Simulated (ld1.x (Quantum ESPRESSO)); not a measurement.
## Before and after: ultrasoft potential for astatine

At (Z = 85), ultrasoft, made with ld1.x (Quantum ESPRESSO) 7.5 (PBE, scalar-relativistic). Core [Xe] 4f14, reference 5d10 6s1.5 6p5.5. Waves: 6s (bound): rcut 1.55, rcutus 1.80 bohr; 6s channel at 0.3 Ry: rcut 1.55, rcutus 1.80 bohr; 6p (bound): rcut 1.60, rcutus 2.15 bohr; 6p channel at 1.5 Ry: rcut 1.60, rcutus 2.15 bohr; 5d (bound): rcut 1.15, rcutus 1.40 bohr; 5d channel at 1.5 Ry: rcut 1.15, rcutus 1.40 bohr. Local part: all-electron potential smoothed inside 1.70 bohr (lloc = -1). Core correction: none. Augmentation charge: PSQ, radius 1.25 bohr.

All-electron outer shells of the reference configuration (PBE, scalar-relativistic, ld1.x):

```json
{"shell": "5s", "level (eV)": "-187.38", "outermost node (bohr)": "0.43", "outermost maximum (bohr)": "0.74"}
{"shell": "5p", "level (eV)": "-117.67", "outermost node (bohr)": "0.46", "outermost maximum (bohr)": "0.82"}
{"shell": "5d", "level (eV)": "-40.40", "outermost node (bohr)": "0.49", "outermost maximum (bohr)": "0.97"}
{"shell": "6s", "level (eV)": "-19.85", "outermost node (bohr)": "0.93", "outermost maximum (bohr)": "1.70"}
{"shell": "6p", "level (eV)": "-6.98", "outermost node (bohr)": "1.07", "outermost maximum (bohr)": "2.16"}
```

Change: local potential all-electron potential smoothed inside 1.95 bohr (lloc = -1).

Cutoffs: the cutoffs (Ry, on a coarse ladder) from which the occupation-weighted sum of valence levels, in a spherical-Bessel basis at the reference potential, stays within 10 and 1 mRy of its value at 400 Ry; they do not see the model core or the augmentation charge, which bear on the density cutoff. Errors are all-electron minus pseudo energies relative to the spin-unpolarised reference configuration.

Problem. Predict the effect on cutoff, ghosts and configuration errors.

Solution. The potential gets neither clearly harder nor softer (80 Ry and 140 Ry → 80 Ry and 140 Ry); the bound ghost in s disappears; of the 7 tests that both files solve, the error grows in 2 and shrinks in 1 by more than 15 % and 0.3 meV (median size 2.1 → 1.7 meV); the range in which the s phases agree narrows (upper end 4.7 → 2.2); the range in which the p phases agree widens (upper end 3.9 → at the end of the scan). A state that the projectors do not describe sees the local part alone, so a deeper or shallower local part can create or remove a ghost.

| quantity | base | changed |
| --- | --- | --- |
| cutoff, loose | 80 Ry | 80 Ry |
| cutoff, tight | 140 Ry | 140 Ry |
| bound ghosts | s | none |
| error for 5d10 6s2 6p5, meV [ΔE -6.39 eV] | +0.8 | +1.1 |
| error for 5d10 6s2 6p4, meV [ΔE 4.09 eV] | -3.0 | -3.0 |
| error for 5d10 6s2 6p3, meV [ΔE 22.79 eV] | -11 | -11 |
| error for 5d10 6s2 6p2, meV [ΔE 50.42 eV] | -26 | -24 |
| error for 5d10 6s1 6p6, meV [ΔE 6.47 eV] | -1.4 | -1.3 |
| error for 5d9 6s2 6p5, meV [ΔE 39.98 eV] | -2.1 | +0.2 |
| error for 5d10 6s2 6p5.3, meV [ΔE -8.07 eV] | +1.4 | +1.7 |
| s: phases at 2.34 bohr within 0.05 rad from the reference energy up to (Ry; the scan ends near 5) | 4.7 | 2.2 |
| p: phases at 2.34 bohr within 0.05 rad from the reference energy up to (Ry; the scan ends near 5) | 3.9 | to the end of the scan |
| d: phases at 2.34 bohr within 0.05 rad from the reference energy up to (Ry; the scan ends near 5) | to the end of the scan | to the end of the scan |
| lowest overlap eigenvalue by channel | s 0.41, p 0.45, d 0.41 | s 0.42, p 0.47, d 0.45 |

 A true bound ghost makes a file unfit for plane-wave use even where its test errors are small: the radial tests pick states by their node count and pass the ghost by.

Run times: two timed runs behind this took 2.5 s of wall time each, on one thread (processor not recorded).
